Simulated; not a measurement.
The structure below was handed to an optimiser as a first guess. C6H12 (intended: SMILES CCC=C(C)C), torsions set: C1-C2-C3-C4 = 0 deg, H7-C1-C2-C3 = -120 deg, C6-C4-C5-H13 = -120 deg.

```xyz
18

C     -0.3975    -1.7681     0.7155
C     -1.2213    -1.2357    -0.4526
C     -0.7576     0.1422    -0.8547
C      0.2526     0.8138    -0.2590
C      1.0650     0.2088     0.8617
C      0.5795     2.2013    -0.7479
H      0.1168    -2.7091     0.4249
H      0.3700    -1.0180     1.0005
H     -1.0433    -1.9649     1.5961
H     -2.2831    -1.1699    -0.1321
H     -1.1810    -1.9454    -1.3051
H     -1.3001     0.6217    -1.6661
H      1.5660    -0.7279     0.5407
H      0.4036    -0.0379     1.7183
H      1.8524     0.9161     1.1924
H      1.4298     2.6452    -0.1896
H     -0.3038     2.8621    -0.6188
H      0.8519     2.1659    -1.8241
```
Charge 0, spin multiplicity 1.

Task: Does this structure survive relaxation with PBE-D3(BJ)/def2-TZVP, restricted as run, and what comes out?

Result: After 27 energy evaluations the energy has fallen by 58.1 kcal/mol and the intended bonds are there. The end point (Cs): minimum. The set torsions now read 0, -180, -58°.

Final geometry:
Distances (Å): C1–C2 1.528, C1–H7 1.100, C1–H8 1.099, C1–H9 1.099, C2–C3 1.506, C2–H10 1.106, C2–H11 1.106, C3–C4 1.346, C3–H12 1.098, C4–C5 1.505, C4–C6 1.509, C5–H13 1.103, C5–H14 1.091, C5–H15 1.103, C6–H16 1.103, C6–H17 1.103, C6–H18 1.098; angles (°): C2–C1–H7 109.6, C2–C1–H8 112.0, C2–C1–H9 112.0, H7–C1–H8 107.4, H7–C1–H9 107.4, H8–C1–H9 108.2, C1–C2–C3 121.1, C1–C2–H10 108.4, C1–C2–H11 108.4, C3–C2–H10 106.9, C3–C2–H11 106.9, H10–C2–H11 103.9, C2–C3–C4 134.1, C2–C3–H12 111.2, C4–C3–H12 114.7, C3–C4–C5 127.7, C3–C4–C6 119.4, C5–C4–C6 112.9, C4–C5–H13 110.0, C4–C5–H14 114.3, C4–C5–H15 110.0, H13–C5–H14 108.1, H13–C5–H15 105.9, H14–C5–H15 108.1, C4–C6–H16 110.9, C4–C6–H17 110.9, C4–C6–H18 112.0, H16–C6–H17 106.2, H16–C6–H18 108.2, H17–C6–H18 108.2.

Another start of this set ends 3.82 kcal/mol lower at this level (same bonds; that end against this one: another conformation, C–C–C–C torsions 1/117/179° against 0/180°; C1). Bonds are judged by distance (1.2 times the sum of covalent radii, 1.32 for bridging hydrogen, 1.5 where pieces are held stiffly; atoms across a flat four-ring of two O, N, S or halogen bridges, and doubly bridged s-block atoms, are not joined).
